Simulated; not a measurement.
Lr LXXIV, configuration [Ar] 3d10 4s2 (the NIST ground configuration).

Calculated with a radial shooting solver on a logarithmic mesh with Libxc functionals: scalar-relativistic Kohn-Sham, LB94 model potential, spin-polarised, spherical densities, finite nucleus; Fermi nuclear charge, rms radius 5.95 fm (estimated from 0.836 A^(1/3) + 0.57 fm).

Energy parts (Ry):
part                    energy
kinetic             82858.2641
electron-nucleus  -155818.1324
Hartree              8986.0454
(The LB94 potential has no energy functional, so no total or exchange-correlation energy is given.)

Orbitals (lengths in bohr, moments of r in powers of bohr; r(max) is where P^2 peaks):
orbital  occ.  eigenvalue (Ry)  <1/r>    r(max)       <r^4>
1s          2        -11712.12  153.2  0.006484   1.037e-07
2s          2        -2590.671  36.27   0.04006  0.00001321
2p          6        -2129.546  28.10   0.03557  0.00001372
3s          2        -932.9094  13.40    0.1136   0.0004358
3p          6        -806.2360  11.17    0.1189   0.0005552
3d         10        -719.3052  10.22   0.09726   0.0004184
4s          2        -466.3324  6.596    0.2383    0.005812

The highest occupied level is 4s at -6344.8 eV. Summed over all electrons, <r^2> = 0.4563 bohr^2, which gives a Langevin (diamagnetic) susceptibility term of -0.361 x 10^-6 cm^3/mol. The density falls to 0.001 e/bohr^3 at r = 0.61 bohr. For comparison, the ionisation energy in NIST's Atomic Spectra Database is 6290 eV (theoretical). In exact Kohn-Sham theory the highest level is minus the ionisation energy, but local and semilocal functionals leave it too shallow, through self-interaction and a potential that decays too fast; potentials with the right tail come closer. The electron density at the nucleus is 1.788e+07 e/bohr^3 (large components only).

Beside tabulated values, note that scalar-relativistic runs lack spin-orbit coupling.

The calculation behind this took 0.21 s on one thread (processor not recorded).
